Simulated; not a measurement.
Reactions of `[NH2][AlH][SiH](F)[SiH3]`.

Calculated with an electronic-structure code (gas phase, PBE0-D4/def2-TZVP geometries, no zero-point term in ΔE). CCSD(T)/CBS is the MP2 limit (def2-TZVPP, def2-QZVPP) plus CCSD(T) − MP2 in def2-TZVPP, frozen cores. This one scheme is used for every species, atoms too. Open shells (•) are unrestricted, without spin–orbit coupling. Spin–orbit coupling would lower the free atoms: a little for Al, F, Si. One conformer a species, not always the lowest.

(1) Order these by ΔE at CCSD(T)/CBS, lowest first. (Estimate.)
A. `[NH2][AlH][SiH](F)[SiH3]` + `O=CF` → `F[SiH](F)[SiH3]` + `[NH2][AlH][CH]=O`
B. `[NH2][AlH][SiH](F)[SiH3]` + `C=CC[SiH3]` → `C=[CH][AlH][NH2]` + `F[SiH]([SiH3])C[SiH3]`
C. `[NH2][AlH][SiH](F)[SiH3]` + `CCC=S` → `CC[SiH](F)[SiH3]` + `[NH2][AlH][CH]=S`
D. `[NH2][AlH][SiH](F)[SiH3]` + `OC=S` → `F[SiH]([SiH3])OC=S` + `[NH2][AlH2]`
E. `[NH2][AlH][SiH](F)[SiH3]` → Al• + F• + 7 H• + N• + 2 Si•
F. `[NH2][AlH][SiH](F)[SiH3]` + H₂O → `O[SiH](F)[SiH3]` + `[NH2][AlH2]`
G. `[NH2][AlH][SiH](F)[SiH3]` → `[NH2][AlH][SiH3]` + `F[SiH]`

Largest T1 diagnostic: 0.018, for Al•.

## Answers

(1) A (-124.0 kJ/mol), F (-104.2 kJ/mol), D (-93.2 kJ/mol), B (-51.1 kJ/mol), C (-23.3 kJ/mol), G (+190.2 kJ/mol), E (+3773.3 kJ/mol).

Wall times of runs on species here: PBE0-D4/def2-TZVP vibrational analysis (15 runs), 0.8 s to 5 min each. They ran on 2 to 4 threads of various AMD EPYC, Arm Neoverse and Intel Xeon processors (where recorded). Some shared hosts; development build.
